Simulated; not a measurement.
Reactions of CH$_{4}$BCl$_{3}$Si (`ClC[SiH2]B(Cl)Cl`).

Isolated molecules relaxed with PBE0-D4/def2-TZVP; ΔE leaves out vibrations. CCSD(T)/CBS is the MP2 limit (def2-TZVPP, def2-QZVPP) plus CCSD(T) − MP2 in def2-TZVPP, frozen cores. This one scheme is used for every species. Functionals use def2-TZVPP. def2 core potentials past Kr. For Br, In, Te outer-core shells are correlated without core-valence functions, which leaves a few kJ/mol of doubt a bond. Scalar relativity is left out up to krypton. Each species was taken in one conformer, which may not be the lowest.

```csv
reaction,CCSD(T)/CBS(def2) (kJ/mol)
`ClC[SiH2]B(Cl)Cl` + `[SiH3][TeH]` → `ClC[SiH2][TeH]` + `[SiH3]B(Cl)Cl`,-4
`ClC[SiH2]B(Cl)Cl` + HCl → `ClC[SiH2]Cl` + `ClBCl`,?
`ClC[SiH2]B(Cl)Cl` + `CCO[SiH3]` → `CCB(Cl)Cl` + `[SiH3]O[SiH2]CCl`,-218
`ClC[SiH2]B(Cl)Cl` + `[OH][InH][Br]` → `ClC[SiH2]Br` + `[OH][InH][B](Cl)Cl`,35
```

(1) Fill in the missing values. (An estimate is asked.)

Largest T1 diagnostic: 0.016, for `[OH][InH][B](Cl)Cl`.

## Answers

(1) The program gave: `ClC[SiH2]B(Cl)Cl` + HCl → `ClC[SiH2]Cl` + `ClBCl`: -113.2 kJ/mol.

Wall-clock times of runs on species here (2 to 12 atoms): PBE0-D4/def2-TZVPP single point (13 runs), 0.2 to 7.5 s each; CCSD(T)/def2-TZVPP single point (13 runs), 0.25 s to 4.4 min each. They ran on 2 to 4 threads of various AMD EPYC, Arm Neoverse and Intel Xeon processors (where recorded). Some hosts were shared, and the program was a development build.
